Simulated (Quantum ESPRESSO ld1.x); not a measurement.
The run below uses ld1.x (Quantum ESPRESSO 7.5).

```
 &input
    atom='Np',
    iswitch=1,
    rel=2,
    dft='PZ',
    config='[Ar] 3d5',
    rel_dist='average',
    verbosity='high',
    lsmall=.true.,
    prefix='ld1',
    max_out_wfc=37,
    file_charge='ld1.rho',
 /
```

Command: `OMP_NUM_THREADS=1 ld1.x < ld1.in > ld1.out`

It prints:

```
     Program LD1 v.7.5 starts

     --------------------------- All-electron run ----------------------------

     dirac relativistic calculation

     atomic number is 93.00
     dft =PZ   lsd =0 sic =0 latt =0  beta=0.20 tr2=1.0E-14
     Exchange-correlation= PZ
                           (   1   1   0   0   0   0   0)
     mesh =2143 r(mesh) =  99.82319 a.u. xmin = -8.00 dx = 0.00800
     1 Ry =  13.60569312 eV, c = 137.03599908

     n l j   nl                  e(Ry)          e(Ha)          e(eV)
     Spin orbit split results
     1 0 0.5 1S 1( 2.00)   -9131.471354907   -4565.735677453-124239.9970163
     2 0 0.5 2S 1( 2.00)   -2023.947210163   -1011.973605082 -27537.2046386
     2 1 0.5 2P 1( 2.00)   -1969.075673561    -984.537836780 -26790.6393504
     2 1 1.5 2P 1( 4.00)   -1669.196062217    -834.598031108 -22710.5693846
     3 0 0.5 3S 1( 2.00)    -764.020978673    -382.010489337 -10395.0349754
     3 1 0.5 3P 1( 2.00)    -741.648246835    -370.824123417 -10090.6384516
     3 1 1.5 3P 1( 4.00)    -665.301212146    -332.650606073  -9051.8841268
     3 2 1.5 3D 1( 2.00)    -633.998850768    -316.999425384  -8625.9938039
     3 2 2.5 3D 1( 3.00)    -617.904458468    -308.952229234  -8407.0184413
     Averaged results
     1 0     1S 1( 2.00)   -9131.471354907   -4565.735677453-124239.9970163
     2 0     2S 1( 2.00)   -2023.947210163   -1011.973605082 -27537.2046386
     2 1     2P 1( 6.00)   -1769.155932665    -884.577966332 -24070.5927066
     3 0     3S 1( 2.00)    -764.020978673    -382.010489337 -10395.0349754
     3 1     3P 1( 6.00)    -690.750223709    -345.375111855  -9398.1355684
     3 2     3D 1( 5.00)    -624.342215388    -312.171107694  -8494.6085863

     final scf error:  5.4E-15 reached in  17 iterations

     Etot =  -47163.097855 Ry,  -23581.548928 Ha, -641686.636151 eV

     Ekin =   60213.285576 Ry,   30106.642788 Ha,  819243.485473 eV
     Encl = -112457.060123 Ry,  -56228.530061 Ha,-1530056.249541 eV
     Eh   =    5621.727841 Ry,    2810.863920 Ha,   76487.503825 eV
     Exc  =    -541.051150 Ry,    -270.525575 Ha,   -7361.375908 eV

     normalization and overlap integrals

     s(1S/1S) =  1.000000  <r> =   0.0134  <r2> =    0.0003  r(max) =   0.0079
     LC norm =  0.86911337 + SC norm =  0.13088663 =  1.00000000
     s(1S/2S) = -0.000000
     s(1S/3S) = -0.000000
     s(2S/2S) =  1.000000  <r> =   0.0553  <r2> =    0.0037  r(max) =   0.0476
     LC norm =  0.96883427 + SC norm =  0.03116573 =  1.00000000
     s(2S/3S) =  0.000000
     s(2P/2P) =  1.000000  <r> =   0.0447  <r2> =    0.0025  r(max) =   0.0346
     LC norm =  0.96878589 + SC norm =  0.03121411 =  1.00000000
     s(2P/3P) =  0.000000
     s(2P/2P) =  1.000000  <r> =   0.0549  <r2> =    0.0037  r(max) =   0.0429
     LC norm =  0.97363049 + SC norm =  0.02636951 =  1.00000000
     s(2P/3P) =  0.000000
     s(3S/3S) =  1.000000  <r> =   0.1393  <r2> =    0.0223  r(max) =   0.1315
     LC norm =  0.98840801 + SC norm =  0.01159199 =  1.00000000
     s(3P/3P) =  1.000000  <r> =   0.1301  <r2> =    0.0198  r(max) =   0.1214
     LC norm =  0.98848858 + SC norm =  0.01151142 =  1.00000000
     s(3P/3P) =  1.000000  <r> =   0.1464  <r2> =    0.0249  r(max) =   0.1380
     LC norm =  0.98981694 + SC norm =  0.01018306 =  1.00000000
     s(3D/3D) =  1.000000  <r> =   0.1250  <r2> =    0.0182  r(max) =   0.1051
     LC norm =  0.99003444 + SC norm =  0.00996556 =  1.00000000
     s(3D/3D) =  1.000000  <r> =   0.1298  <r2> =    0.0195  r(max) =   0.1094
     LC norm =  0.99035802 + SC norm =  0.00964198 =  1.00000000

     LC charge = 22.37219291 + SC charge =  0.62780709 = 23.00000000

     ------------------------ End of All-electron run ------------------------
```

Run on one thread of a shared host, so times are rough (Intel(R) Xeon(R) Processor @ 2.60GHz): 0.55 s of CPU time, 0.95 s wall, 17 iterations on 2143 mesh points.
